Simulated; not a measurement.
All-electron atom: Li2+ in 1s1. All-electron calculation, non-relativistic Kohn-Sham, r2SCAN, spin-polarised, spherical densities, point nucleus; open shells are filled with parallel spins first; meta-GGA in the generalised Kohn-Sham scheme. Program: a radial shooting solver on a logarithmic mesh with Libxc functionals.

Radial electron density D(r) = 4 pi r^2 rho(r):

```
   r/bohr * D(r) (the largest magnitude, 1.62, reaches the edge; | marks zero)
  0.02445 | *
  0.02649 | *
  0.02846 |  *
  0.03083 |  *
  0.03314 |  *
   0.0359 |   *
  0.03858 |   *
  0.04179 |    *
  0.04491 |     *
  0.04826 |     *
  0.05228 |      *
  0.05618 |       *
  0.06086 |         *
  0.06541 |          *
  0.07085 |           *
  0.07614 |             *
  0.08249 |              *
  0.08864 |                *
  0.09603 |                  *
   0.1032 |                    *
   0.1118 |                       *
   0.1201 |                         *
   0.1291 |                           *
   0.1399 |                              *
   0.1503 |                                 *
   0.1628 |                                    *
    0.175 |                                      *
   0.1895 |                                         *
   0.2037 |                                            *
   0.2207 |                                               *
   0.2371 |                                                 *
   0.2569 |                                                   *
   0.2761 |                                                    *
   0.2967 |                                                     *
   0.3214 |                                                      *
   0.3454 |                                                      *
   0.3741 |                                                     *
   0.4021 |                                                    *
   0.4356 |                                                  *
   0.4681 |                                               *
   0.5071 |                                            *
   0.5449 |                                        *
   0.5903 |                                    *
   0.6344 |                                *
   0.6872 |                           *
   0.7385 |                       *
   0.7936 |                   *
   0.8597 |               *
   0.9239 |           *
    1.001 |        *
    1.076 |      *
    1.165 |    *
    1.252 |  *
    1.356 | *
    1.458 |*
    1.579 |*
    1.697 *
    1.838 *
    1.976 *
```

D(r) has 1 maximum, at r = 0.332 bohr.

Timing: the calculation behind this took 0.05 s on one thread (processor not recorded).
